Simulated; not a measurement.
Relaxation of CH7OSi2 (charge +1) (drawn as O[SiH+]C[SiH3]). Method: B3LYP (VWN5)-D3(BJ)/def2-TZVP, restricted.

Input:
```yaml
crystal:
  periodic: [false, false, false]
  atoms:
    - { symbol: C, position_ang: [-0.2759, -0.8273, 0.5243] }
    - { symbol: Si, position_ang: [1.4639, -0.1538, 0.4637] }
    - { symbol: O, position_ang: [2.2145, 0.1469, -1.0495] }
    - { symbol: Si, position_ang: [-1.4357, 0.3628, -0.3264] }
    - { symbol: H, position_ang: [-0.3102, -1.8088, 0.0086] }
    - { symbol: H, position_ang: [-0.5867, -0.9534, 1.5816] }
    - { symbol: H, position_ang: [2.1858, 0.1295, 1.7126] }
    - { symbol: H, position_ang: [1.9684, 1.0812, -1.2661] }
    - { symbol: H, position_ang: [-1.0252, 0.5317, -1.7284] }
    - { symbol: H, position_ang: [-1.3949, 1.6638, 0.358] }
    - { symbol: H, position_ang: [-2.8041, -0.1726, -0.2783] }
basis:
  gaussian: { orbitals: def2-TZVP }
hamiltonian:
  xc: b3lyp5
  dispersion: d3bj
total_charge: 1
magnetization:
  spin_polarized: false
relax:
  f_tol: 0.004
  max_steps: 150
  escape_saddle: false
```

Output:

```
[...]
mean field: 0.83 GiB planned
mean field evaluation 96: about -18945.1105 eV, gradient 5.0e-1 eV
mean field -18945.15717694 eV, -696.2216847639 hartree, gradient 1.3e-5 eV, S^2 0.000000; 0 other end points of the search recorded, 0 dependent functions left out
the calculation of the forces begins
reference -18945.15746512 eV, -696.2216953541 hartree; 24, 24 occupied and 154, 154 virtual orbitals, 1161 factors
relax step  13: F+E_penalty+E_count = -18945.60102570 eV  Δ(F+E_penalty+E_count) = -6.501e-5 eV  max|allowed force component| = 2.741e-2 eV/Å  Δτ_max = 0.0094 Å  (32 SCF iters, accepted)
these checks for a lower state are left out or cut short: starts, cluster_reference, orbital_swaps, neighbouring_geometries, increment
integrals: 0.10 GiB planned
1161 factors; their error is unknown
mean field: 0.83 GiB planned
mean field -18945.15723749 eV, -696.2216869891 hartree, gradient 1.3e-5 eV, S^2 0.000000; 0 other end points of the search recorded, 0 dependent functions left out
the calculation of the forces begins
reference -18945.15752556 eV, -696.2216975752 hartree; 24, 24 occupied and 154, 154 virtual orbitals, 1161 factors
relax step  14: F+E_penalty+E_count = -18945.60105816 eV  Δ(F+E_penalty+E_count) = -3.246e-5 eV  max|allowed force component| = 1.929e-2 eV/Å  Δτ_max = 0.0091 Å  (32 SCF iters, accepted)
these checks for a lower state are left out or cut short: starts, cluster_reference, orbital_swaps, neighbouring_geometries, increment
integrals: 0.10 GiB planned
1161 factors; their error is unknown
mean field: 0.83 GiB planned
mean field -18945.15719400 eV, -696.2216853907 hartree, gradient 1.3e-5 eV, S^2 0.000000; 0 other end points of the search recorded, 0 dependent functions left out
the calculation of the forces begins
reference -18945.15748194 eV, -696.2216959722 hartree; 24, 24 occupied and 154, 154 virtual orbitals, 1161 factors
relax step  15: F+E_penalty+E_count = -18945.60107796 eV  Δ(F+E_penalty+E_count) = -1.980e-5 eV  max|allowed force component| = 1.077e-2 eV/Å  Δτ_max = 0.0084 Å  (32 SCF iters, accepted)
these checks for a lower state are left out or cut short: starts, cluster_reference, orbital_swaps, neighbouring_geometries, increment
integrals: 0.10 GiB planned
1161 factors; their error is unknown
mean field: 0.83 GiB planned
mean field -18945.15722394 eV, -696.2216864912 hartree, gradient 1.1e-5 eV, S^2 0.000000; 0 other end points of the search recorded, 0 dependent functions left out
the calculation of the forces begins
reference -18945.15751181 eV, -696.2216970702 hartree; 24, 24 occupied and 154, 154 virtual orbitals, 1161 factors
relax step  16: F+E_penalty+E_count = -18945.60108940 eV  Δ(F+E_penalty+E_count) = -1.144e-5 eV  max|allowed force component| = 6.454e-3 eV/Å  Δτ_max = 0.0034 Å  (24 SCF iters, accepted)
these checks for a lower state are left out or cut short: starts, cluster_reference, orbital_swaps, neighbouring_geometries, increment
integrals: 0.10 GiB planned
1161 factors; their error is unknown
mean field: 0.83 GiB planned
mean field evaluation 128: about -18945.1573 eV, gradient 1.3e-5 eV
mean field -18945.15731739 eV, -696.2216899253 hartree, gradient 1.3e-5 eV, S^2 0.000000; 0 other end points of the search recorded, 0 dependent functions left out
the calculation of the forces begins
reference -18945.15760516 eV, -696.2217005005 hartree; 24, 24 occupied and 154, 154 virtual orbitals, 1161 factors
relax step  17: F+E_penalty+E_count = -18945.60109624 eV  Δ(F+E_penalty+E_count) = -6.842e-6 eV  max|allowed force component| = 1.008e-2 eV/Å  Δτ_max = 0.0079 Å  (32 SCF iters, accepted)
these checks for a lower state are left out or cut short: starts, cluster_reference, orbital_swaps, neighbouring_geometries, increment
integrals: 0.10 GiB planned
1161 factors; their error is unknown
mean field: 0.83 GiB planned
mean field -18945.15732683 eV, -696.2216902723 hartree, gradient 9.9e-6 eV, S^2 0.000000; 0 other end points of the search recorded, 0 dependent functions left out
the calculation of the forces begins
reference -18945.15761458 eV, -696.2217008467 hartree; 24, 24 occupied and 154, 154 virtual orbitals, 1161 factors
relax step  18: F+E_penalty+E_count = -18945.60110299 eV  Δ(F+E_penalty+E_count) = -6.742e-6 eV  max|allowed force component| = 4.992e-3 eV/Å  Δτ_max = 0.0021 Å  (23 SCF iters, accepted)
these checks for a lower state are left out or cut short: starts, cluster_reference, orbital_swaps, neighbouring_geometries, increment
integrals: 0.10 GiB planned
1161 factors; their error is unknown
mean field: 0.83 GiB planned
mean field -18945.15734955 eV, -696.2216911070 hartree, gradient 9.3e-6 eV, S^2 0.000000; 0 other end points of the search recorded, 0 dependent functions left out
the calculation of the forces begins
reference -18945.15763724 eV, -696.2217016794 hartree; 24, 24 occupied and 154, 154 virtual orbitals, 1161 factors
relax step  19: F+E_penalty+E_count = -18945.60110820 eV  Δ(F+E_penalty+E_count) = -5.217e-6 eV  max|allowed force component| = 2.629e-3 eV/Å  Δτ_max = 0.0039 Å  (24 SCF iters, accepted)
these checks for a lower state are left out or cut short: starts, cluster_reference, orbital_swaps, neighbouring_geometries, increment
integrals: 0.10 GiB planned
1161 factors; their error is unknown
mean field: 0.83 GiB planned
mean field -18945.15739754 eV, -696.2216928708 hartree, gradient 1.3e-5 eV, S^2 0.000000; 0 other end points of the search recorded, 0 dependent functions left out
the calculation of the forces begins
reference -18945.15768513 eV, -696.2217034395 hartree; 24, 24 occupied and 154, 154 virtual orbitals, 1161 factors
relax step  20: F+E_penalty+E_count = -18945.60111342 eV  Δ(F+E_penalty+E_count) = -5.221e-6 eV  max|allowed force component| = 4.399e-3 eV/Å  Δτ_max = 0.0072 Å  (32 SCF iters, accepted)
these checks for a lower state are left out or cut short: starts, cluster_reference, orbital_swaps, neighbouring_geometries, increment
integrals: 0.10 GiB planned
1161 factors; their error is unknown
mean field: 0.83 GiB planned
mean field -18945.15743317 eV, -696.2216941800 hartree, gradient 1.3e-5 eV, S^2 0.000000; 0 other end points of the search recorded, 0 dependent functions left out
the calculation of the forces begins
reference -18945.15772066 eV, -696.2217047450 hartree; 24, 24 occupied and 154, 154 virtual orbitals, 1161 factors
relax step  21: F+E_penalty+E_count = -18945.60111719 eV  Δ(F+E_penalty+E_count) = -3.762e-6 eV  max|allowed force component| = 4.341e-3 eV/Å  Δτ_max = 0.0064 Å  (32 SCF iters, accepted)
these checks for a lower state are left out or cut short: starts, cluster_reference, orbital_swaps, neighbouring_geometries, increment
integrals: 0.10 GiB planned
1161 factors; their error is unknown
mean field: 0.83 GiB planned
mean field evaluation 160: about -18945.1575 eV, gradient 1.2e-5 eV
mean field -18945.15745108 eV, -696.2216948383 hartree, gradient 1.2e-5 eV, S^2 0.000000; 0 other end points of the search recorded, 0 dependent functions left out
the calculation of the forces begins
reference -18945.15773849 eV, -696.2217054004 hartree; 24, 24 occupied and 154, 154 virtual orbitals, 1161 factors
relax step  22: F+E_penalty+E_count = -18945.60111966 eV  Δ(F+E_penalty+E_count) = -2.471e-6 eV  max|allowed force component| = 2.592e-3 eV/Å  Δτ_max = 0.0047 Å  (23 SCF iters, accepted)
integrals: 0.10 GiB planned
1161 factors; their error is unknown
mean field: 0.83 GiB planned
mean field -18945.15745108 eV, -696.2216948383 hartree, gradient 1.4e-5 eV, S^2 0.000000; 1 other end points of the search recorded, 0 dependent functions left out
the calculation of the forces begins
reference -18945.15773849 eV, -696.2217054004 hartree; 24, 24 occupied and 154, 154 virtual orbitals, 1161 factors
Total energy: -18945.60140707 eV, -696.2380099198 hartree
Atom 0 at    -0.231152    -0.799784     0.340337 Å, force     0.000678     0.001775     0.002592 eV/Å
Atom 1 at     1.359903     0.008085     0.375530 Å, force     0.000931     0.000346    -0.001859 eV/Å
Atom 2 at     2.224679     0.015200    -0.952028 Å, force     0.000220     0.000122    -0.000089 eV/Å
Atom 3 at    -1.676072     0.396448    -0.211653 Å, force    -0.000092     0.000219    -0.000904 eV/Å
Atom 4 at    -0.228967    -1.644279    -0.353789 Å, force     0.000060    -0.000859    -0.000515 eV/Å
Atom 5 at    -0.480025    -1.142157     1.350083 Å, force    -0.000369    -0.000696    -0.000671 eV/Å
Atom 6 at     1.884161     0.758273     1.524442 Å, force     0.000146    -0.000148    -0.000191 eV/Å
Atom 7 at     3.078666     0.442620    -1.099995 Å, force    -0.001829    -0.000426     0.001441 eV/Å
Atom 8 at    -1.464188     0.680992    -1.641346 Å, force    -0.000090     0.000027     0.000080 eV/Å
Atom 9 at    -1.549010     1.624358     0.599507 Å, force     0.000176    -0.000506     0.000085 eV/Å
Atom 10 at    -2.918095    -0.339756     0.069011 Å, force     0.000170     0.000146     0.000031 eV/Å
Dipole moment:     0.695953     0.019129     0.315314 e Å
```

Vibrations at the relaxed geometry, end of the output:

```
Atom 3 at    -1.676072     0.396448    -0.211653 Å, force    -0.000128     0.000215    -0.000942 eV/Å
Atom 4 at    -0.228967    -1.644279    -0.353789 Å, force     0.000065    -0.000874    -0.000501 eV/Å
Atom 5 at    -0.480025    -1.142157     1.350083 Å, force    -0.000388    -0.000709    -0.000686 eV/Å
Atom 6 at     1.884161     0.758273     1.524442 Å, force     0.000128    -0.000151    -0.000173 eV/Å
Atom 7 at     3.078666     0.442619    -1.099995 Å, force    -0.001831    -0.000429     0.001462 eV/Å
Atom 8 at    -1.464187     0.680992    -1.641346 Å, force    -0.000067     0.000031     0.000085 eV/Å
Atom 9 at    -1.549010     1.624358     0.599507 Å, force     0.000189    -0.000511     0.000092 eV/Å
Atom 10 at    -2.918095    -0.339756     0.069011 Å, force     0.000168     0.000158     0.000068 eV/Å
Dipole moment:     0.695955     0.019130     0.315310 e Å
Vibrations: 50.39 76.43 143.08 269.79 456.80 511.53 545.77 564.33 663.13 670.93 754.02 819.36 854.18 924.89 946.07 954.33 1005.76 1014.47 1087.98 1382.46 2255.57 2281.90 2300.39 2308.37 3038.41 3107.46 3801.25 cm⁻¹, zero-point energy 2.032662 eV
```

Outcome: the intended bonds are there; minimum. Bonds are judged by distance (1.2 times the sum of covalent radii, 1.32 for bridging hydrogen, 1.5 where pieces are held stiffly; atoms across a flat four-ring of two O, N, S or halogen bridges, and doubly bridged s-block atoms, are not joined).
